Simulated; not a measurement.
`[CH3][Al]([F])[F]` + H₂Se → `[F][Al]([F])[SeH]` + CH₄ at 500 K and 1 bar (ligand exchange at the Al–C bond).

Computed with an electronic-structure code on PBE0-D4/def2-TZVP structures; ΔE is electronic, products minus reactants. CCSD(T)/CBS adds triple-zeta CCSD(T) − MP2 to the extrapolated MP2 energy (def2 sets, frozen cores). This one scheme is used for every species. For Se outer-core shells are correlated without core-valence functions, which leaves a few kJ/mol of doubt a bond. Scalar relativity is left out up to krypton. Each species was taken in one conformer, which may not be the lowest.

| species | CCSD(T)/CBS energy (Eh) | H − E (kJ/mol) | S (J/(mol·K)) |
| --- | --- | --- | --- |
| `[CH3][Al]([F])[F]` | -481.63134 | 143.5 | 376.7 |
| H₂Se | -2401.89790 | 53.1 | 237.8 |
| `[F][Al]([F])[SeH]` | -2843.11067 | 70.4 | 372.6 |
| CH₄ | -40.46206 | 135.6 | 206.8 |

H − E and S are ideal-gas, rigid-rotor, harmonic terms from PBE0-D4/def2-TZVP, for one conformer and one mirror image of each species. 1 Eh = 2625.50 kJ/mol, R = 8.31446 J/(mol·K).

By hand: ΔE, ΔH, ΔS and ΔG.

ΔE = (-2843.11067) + (-40.46206) − (-481.63134) − (-2401.89790) = -0.04349 Eh = -114.2 kJ/mol. Δ(H − E) = 70.4 + 135.6 − 143.5 − 53.1 = 9.4, so ΔH = -104.8 kJ/mol. ΔS = 372.6 + 206.8 − 376.7 − 237.8 = -35.1 J/(mol·K). ΔG = -104.8 − 500 × (-35.1)/1000 = -87.2 kJ/mol.

By hand: the equilibrium constant, and the temperature at which ΔG would vanish if ΔH and ΔS stayed fixed.

log₁₀ K = −ΔG/(RT ln 10) = 9.1. ΔG = 0 at ΔH/ΔS = 2986 K, far beyond where these terms or the molecules hold.

ΔH outweighs TΔS. A doubt of 5 kJ/mol in ΔE shifts log₁₀ K by 0.5 here. Other conformers and mirror images would add mixing entropy, several J/(mol·K) or more a flexible species. Modes under 60 cm⁻¹, often nearly free rotors, make the harmonic entropy too high. These are equilibria of isolated gas molecules and say nothing of rates. Largest T1 diagnostic: 0.012 (customary marks: 0.02 for closed shells, 0.045 for open ones).

Wall-clock times of runs on species here (3 to 7 atoms): PBE0-D4/def2-TZVP relaxation (4 runs), 0.85 to 39 s each; PBE0-D4/def2-TZVP vibrational analysis (4 runs), 1.7 s to 2.1 min each. They ran on 2 threads of AMD EPYC 7R13 (where recorded). Some hosts were shared, and the program was a development build.
